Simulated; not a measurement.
Input (MP2/def2-TZVP):

Input:
```yaml
crystal:
  periodic: [false, false, false]
  atoms:
    - {symbol: N, position_ang: [-1.10139600, 0.28069552, 0.24706094]}
    - {symbol: C, position_ang: [0.04274511, -0.02393513, -0.00078960]}
    - {symbol: O, position_ang: [1.14816135, -0.19903996, -0.32068421]}
    - {symbol: H, position_ang: [-1.73198952, -0.22893827, 0.84078472]}
basis:
  gaussian:
    orbitals: def2-TZVP
magnetization: {spin_polarized: false}
correlation: {method: mp2, electrons: outside_noble_gas}
relax: {f_tol: 0.003, max_steps: 100}
```

End of the output:

```
reference -4567.00843290 eV, -167.8344642796 hartree; 8, 8 occupied and 88, 88 virtual orbitals, 714 factors
densities: 0.16 GiB planned
second order -15.63039233 eV of doubles, -0.00000000 eV of singles
the calculation of the forces begins
relax step   5: F+E_penalty+E_count = -4582.63882524 eV  Δ(F+E_penalty+E_count) = -2.334e-5 eV  max|allowed force component| = 2.248e-2 eV/Å  Δτ_max = 0.0017 Å  (35 SCF iters, accepted)
these checks for a lower state are left out or cut short: starts, cluster_reference, orbital_swaps, neighbouring_geometries, increment
integrals: 0.04 GiB planned
714 factors; integrals over basis functions are off by at most 2.7e-4 eV
mean field: 0.15 GiB planned
mean field -4567.00879733 eV, -167.8344776722 hartree, gradient 2.1e-6 eV, S^2 0.000000; 0 other end points of the search recorded, 0 dependent functions left out
3 core orbitals not correlated
reference -4567.00879733 eV, -167.8344776722 hartree; 8, 8 occupied and 88, 88 virtual orbitals, 714 factors
densities: 0.16 GiB planned
second order -15.63003551 eV of doubles, -0.00000000 eV of singles
the calculation of the forces begins
relax step   6: F+E_penalty+E_count = -4582.63883284 eV  Δ(F+E_penalty+E_count) = -7.604e-6 eV  max|allowed force component| = 6.380e-3 eV/Å  Δτ_max = 0.0007 Å  (34 SCF iters, accepted)
these checks for a lower state are left out or cut short: starts, cluster_reference, orbital_swaps, neighbouring_geometries, increment
integrals: 0.04 GiB planned
714 factors; integrals over basis functions are off by at most 2.7e-4 eV
mean field: 0.15 GiB planned
mean field -4567.00872445 eV, -167.8344749937 hartree, gradient 1.9e-6 eV, S^2 0.000000; 0 other end points of the search recorded, 0 dependent functions left out
3 core orbitals not correlated
reference -4567.00872445 eV, -167.8344749937 hartree; 8, 8 occupied and 88, 88 virtual orbitals, 714 factors
densities: 0.16 GiB planned
second order -15.63010866 eV of doubles, -0.00000000 eV of singles
the calculation of the forces begins
mean field evaluation 64: about -4567.0082 eV, gradient 1.4e-2 eV
relax step   7: F+E_penalty+E_count = -4582.63883311 eV  Δ(F+E_penalty+E_count) = -2.717e-7 eV  max|allowed force component| = 1.687e-4 eV/Å  Δτ_max = 0.0001 Å  (28 SCF iters, accepted)
these checks for a lower state are left out or cut short: cluster_reference
integrals: 0.04 GiB planned
714 factors; integrals over basis functions are off by at most 2.7e-4 eV
mean field: 0.15 GiB planned
mean field -4567.00872445 eV, -167.8344749937 hartree, gradient 1.9e-6 eV, S^2 0.000000; 1 other end points of the search recorded, 0 dependent functions left out
3 core orbitals not correlated
reference -4567.00872445 eV, -167.8344749937 hartree; 8, 8 occupied and 88, 88 virtual orbitals, 714 factors
densities: 0.16 GiB planned
second order -15.63010866 eV of doubles, -0.00000000 eV of singles
the calculation of the forces begins
Total energy: -4582.63883311 eV, -168.4088708927 hartree
Atom 0 at    -1.108631     0.287060     0.245634 Å, force    -0.000169    -0.000022     0.000081 eV/Å
Atom 1 at     0.042579    -0.029009     0.002699 Å, force     0.000126    -0.000038    -0.000024 eV/Å
Atom 2 at     1.155487    -0.198512    -0.323943 Å, force    -0.000038     0.000007     0.000010 eV/Å
Atom 3 at    -1.731914    -0.230756     0.841981 Å, force     0.000080     0.000053    -0.000067 eV/Å
Dipole moment:    -0.313833    -0.192650     0.254339 e Å
Checks for a lower state left out: cluster_reference
```
